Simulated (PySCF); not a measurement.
CH$_{5}$S, charge +1, triplet, at a GFN2-xTB geometry of the parent state (a higher spin typed on purpose: for a closed-shell molecule this is an excited state); BLYP/pcseg-1 run with PySCF.

PySCF was given this input:
```python
from pyscf import gto, scf, dft

mol = gto.M(
    atom='''
C    -1.13733988   -0.15488493    0.31956678
S     0.57631004    0.06030404   -0.26311906
H    -1.76532359    0.54315093   -0.22980945
H    -1.44558655   -1.16978631    0.07792438
H    -1.21784394    0.02192839    1.38740599
H     0.83830333    1.23610769    0.35754640
H     1.19352933   -0.66695567    0.69943691
''',
    basis='pcseg-1',
    charge=1,
    spin=2,
    verbose=4,
)

mf = dft.UKS(mol)
mf.xc = 'blyp'
mf.kernel()
mf.analyze()
```

Write the output that PySCF gives for this input, abridged.


```
PySCF version 2.14.0

[INPUT] verbose = 4
[INPUT] num. atoms = 7
[INPUT] num. electrons = 26
[INPUT] charge = 1
[INPUT] spin (= nelec alpha-beta = 2S) = 2
[INPUT] symmetry False subgroup None
[INPUT] Mole.unit = angstrom
[INPUT] Symbol           X                Y                Z      unit          X                Y                Z       unit  Magmom
[...]
nuclear repulsion = 64.5811833958327
number of shells = 16
number of NR pGTOs = 104
number of NR cGTOs = 57
basis = pcseg-1
ecp = {}

******** <class 'pyscf.dft.uks.UKS'> ********
method = UKS
initial guess = minao
damping factor = 0
level_shift factor = 0
DIIS = <class 'pyscf.scf.diis.CDIIS'>
diis_start_cycle = 1
diis_space = 8
diis_damp = 0
SCF conv_tol = 1e-09
SCF conv_tol_grad = None
SCF max_cycles = 50
direct_scf = True
direct_scf_tol = 1e-13
number electrons alpha = 14  beta = 12
XC library pyscf.dft.libxc version 7.1.2
    S. Lehtola, C. Steigemann, M. J. T. Oliveira, and M. A. L. Marques,  SoftwareX 7, 1–5 (2018)
XC functionals = blyp
    A. D. Becke,  Phys. Rev. A 38, 3098 (1988)
    C. Lee, W. Yang, and R. G. Parr,  Phys. Rev. B 37, 785 (1988)
    B. Miehlich, A. Savin, H. Stoll, and H. Preuss,  Chem. Phys. Lett. 157, 200 (1989)
radial grids:
    Treutler-Ahlrichs [JCP 102, 346 (1995); DOI:10.1063/1.469408] (M4) radial grids

becke partition: Becke, JCP 88, 2547 (1988); DOI:10.1063/1.454033
pruning grids: <function nwchem_prune>
grids dens level: 3
symmetrized grids: False
atomic radii adjust function: <function treutler_atomic_radii_adjust>
small_rho_cutoff = 0
Set gradient conv threshold to 3.16228e-05
tot grids = 82040
init E= -439.231430861518

cycle= 1 E= -438.611483772574  delta_E= 0.62  |g|= 0.298  |ddm|= 3.31

cycle= 2 E= -438.116702802313  delta_E= 0.495  |g|= 0.787  |ddm|= 4.12

cycle= 3 E= -438.671574822924  delta_E= -0.555  |g|= 0.0894  |ddm|=  3.7

cycle= 4 E= -438.673728611426  delta_E= -0.00215  |g|= 0.0736  |ddm|= 0.586

cycle= 5 E= -438.676980618491  delta_E= -0.00325  |g|= 0.0228  |ddm|= 0.389

cycle= 6 E= -438.67735521234  delta_E= -0.000375  |g|= 0.00453  |ddm|= 0.0794

cycle= 7 E= -438.677370519561  delta_E= -1.53e-05  |g|= 0.0019  |ddm|= 0.0202

cycle= 8 E= -438.677373101667  delta_E= -2.58e-06  |g|= 0.000461  |ddm|= 0.00387

cycle= 9 E= -438.677373283937  delta_E= -1.82e-07  |g|= 0.000129  |ddm|= 0.00127

cycle= 10 E= -438.677373301923  delta_E= -1.8e-08  |g|= 5.55e-05  |ddm|= 0.00109

cycle= 11 E= -438.677373304117  delta_E= -2.19e-09  |g|= 2.82e-05  |ddm|= 0.000193

cycle= 12 E= -438.67737330474  delta_E= -6.24e-10  |g|= 1.27e-05  |ddm|= 0.000174

Extra cycle  E= -438.677373304043  delta_E= 6.97e-10  |g|= 3.33e-05  |ddm|= 0.000149
converged SCF energy = -438.677373304043  <S^2> = 2.0025923  2S+1 = 3.0017277
**** SCF Summaries ****
Total Energy =                        -438.677373304042760
Nuclear Repulsion Energy =              64.581183395832696
One-electron Energy =                 -723.619911589899971
Two-electron Energy =                  220.361354890024529
Two-electron Coulomb Energy =          252.979133163978730
DFT Exchange-Correlation Energy =      -32.617778273954194
**** MO energy ****
                             alpha | beta                alpha | beta
[...]
To work with the spin densities directly, `use mulliken_meta_spin()` only printing them here.

 ** Mulliken spin pop alpha/beta on meta-lowdin orthogonal AOs **
 ** Mulliken Spin Density (per AO)  **
spin_pop of  0 C 1s       -0.00000
spin_pop of  0 C 2s        0.10522
spin_pop of  0 C 3s        0.00381
spin_pop of  0 C 2px       0.18535
spin_pop of  0 C 2py       0.01512
spin_pop of  0 C 2pz       0.14786
spin_pop of  0 C 3px       0.00289
spin_pop of  0 C 3py       0.00026
spin_pop of  0 C 3pz       0.00166
spin_pop of  0 C 3dxy     -0.00004
spin_pop of  0 C 3dyz      0.00011
spin_pop of  0 C 3dz^2     0.00051
spin_pop of  0 C 3dxz     -0.00003
spin_pop of  0 C 3dx2-y2    0.00041
spin_pop of  1 S 1s        0.00000
spin_pop of  1 S 2s        0.00002
spin_pop of  1 S 3s        0.08586
spin_pop of  1 S 4s        0.00041
spin_pop of  1 S 2px       0.00004
spin_pop of  1 S 2py       0.00000
spin_pop of  1 S 2pz       0.00008
spin_pop of  1 S 3px       0.42675
spin_pop of  1 S 3py       0.02892
spin_pop of  1 S 3pz       0.53933
spin_pop of  1 S 4px       0.04264
spin_pop of  1 S 4py       0.00180
spin_pop of  1 S 4pz       0.00340
spin_pop of  1 S 3dxy      0.00194
spin_pop of  1 S 3dyz     -0.00141
spin_pop of  1 S 3dz^2     0.00354
spin_pop of  1 S 3dxz      0.01213
spin_pop of  1 S 3dx2-y2    0.02534
spin_pop of  2 H 1s       -0.00324
spin_pop of  2 H 2s        0.00163
spin_pop of  2 H 2px       0.00004
spin_pop of  2 H 2py       0.00001
spin_pop of  2 H 2pz      -0.00001
spin_pop of  3 H 1s       -0.00325
spin_pop of  3 H 2s        0.00163
spin_pop of  3 H 2px       0.00004
spin_pop of  3 H 2py      -0.00001
spin_pop of  3 H 2pz      -0.00000
spin_pop of  4 H 1s        0.13620
spin_pop of  4 H 2s        0.00590
spin_pop of  4 H 2px       0.00022
spin_pop of  4 H 2py       0.00003
spin_pop of  4 H 2pz       0.00024
spin_pop of  5 H 1s        0.10088
spin_pop of  5 H 2s        0.01172
spin_pop of  5 H 2px       0.00096
spin_pop of  5 H 2py      -0.00006
spin_pop of  5 H 2pz      -0.00020
spin_pop of  6 H 1s        0.10094
spin_pop of  6 H 2s        0.01173
spin_pop of  6 H 2px       0.00117
spin_pop of  6 H 2py      -0.00011
spin_pop of  6 H 2pz      -0.00036
 ** Mulliken Spin Density (per atom)  **
spin density of  0 C =      0.46313
spin density of  1 S =      1.17077
spin density of  2 H =     -0.00158
spin density of  3 H =     -0.00159
spin density of  4 H =      0.14259
spin density of  5 H =      0.11331
spin density of  6 H =      0.11337
 ** Mulliken pop alpha/beta on meta-lowdin orthogonal AOs **
 ** Mulliken pop       alpha | beta **
In total            14.00000 | 12.00000
 ** Mulliken atomic charges   ( Nelec_alpha | Nelec_beta ) **
charge of  0C =     -0.41070  (     3.43692      2.97379 )
charge of  1S =      0.64265  (     8.26406      7.09329 )
charge of  2H =      0.16956  (     0.41443      0.41601 )
charge of  3H =      0.16956  (     0.41443      0.41601 )
charge of  4H =      0.21718  (     0.46270      0.32011 )
charge of  5H =      0.10589  (     0.50371      0.39040 )
charge of  6H =      0.10586  (     0.50375      0.39039 )

WARN: System has nonzero charge 1; the dipole moment is origin-dependent.
Location of origin: [0. 0. 0.]

Dipole moment(X, Y, Z, Debye):  0.10916,  0.20146,  1.00753
```
